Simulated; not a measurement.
CH7AlB2 (`B[CH](B)[AlH2]`). Total charge 0; spin multiplicity 1.

```xyz
11

B     1.466   -0.263   -0.254
C     0.147    0.166   -0.868
B    -0.470    1.245   -0.033
Al   -0.925   -0.917    0.495
H     2.364   -0.634   -0.953
H     1.648   -0.205    0.931
H     0.040    0.152   -1.947
H    -0.889    2.314   -0.349
H    -0.665    0.958    1.170
H    -0.241   -1.780    1.622
H    -2.474   -1.036    0.186
```

**Question.** What are the harmonic wavenumbers in cm⁻¹ at PBE0-D4/def2-TZVP (finite differences of forces, unscaled)? (Estimate.)

**Answer.** The calculation gave: 180, 217, 248, 342, 441, 474, 508, 527, 583, 749, 784, 848, 972, 977, 996, 1069, 1113, 1195, 1263, 1337, 1929, 1961, 2251, 2567, 2646, 2670, 3185.

**Question.** Is this a minimum?

**Answer.** Yes, all 27 modes are real.

**Question.** Give the ideal-gas thermochemistry at 298.15 K and 1 bar (rigid rotor, harmonic oscillator; point group C1, symmetry number 1).

**Answer.** Zero-point energy 191.6 kJ/mol; H(298) − E = 210.8 kJ/mol; entropy 314.7 J/(mol·K), of which translation 161.4, rotation 104.3, vibration 49.0; G(298) − E = 117.0 kJ/mol.

**Question.** And at 400, 500, 600, 800 and 1000 K?

**Answer.** 
```tsv
T (K)	H − E (kJ/mol)	S (J/mol/K)	G − E (kJ/mol)
400	223.0	349.6	83.1
500	237.0	380.9	46.6
600	252.8	409.7	7.0
800	288.4	460.7	-80.1
1000	327.9	504.7	-176.8
```

Wall-clock times of runs on this molecule (11 atoms): PBE0-D4/def2-TZVP relaxation, 44 s; PBE0-D4/def2-TZVP vibrational analysis, 3 min. They ran on 2 threads of Arm Neoverse V1. The hosts were shared, and the program was a development build.
